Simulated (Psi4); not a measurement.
Cl₂Co (SMILES [Cl][Co][Cl]), quartet, geometry from GFN2-xTB (such geometries of metal compounds can be far from the true shape).

Psi4 was given this input:
```
memory 2 GB

molecule mol {
0 4
Co    0.000000    0.000000    0.000000
Cl   -0.000000   -0.000000   -1.947004
Cl    0.000000    0.000000    1.947004
}

set {
  basis 6-31g*
  reference uks
}

energy('b3lyp')
print_variables()
```

Problem. What does this run give for the number of basis functions, dipole moment, total energy, nuclear repulsion energy, <S^2>?

Solution. 
| Item | Value |
|---|---|
| number of basis functions | 77 |
| dipole moment | 0.00 D |
| total energy | -2303.097675 Ha |
| nuclear repulsion energy | 288.7774 Eh |
| <S^2> | 3.759 |

These values belong to the state on which the SCF converged, which isn't shown to be the lowest.
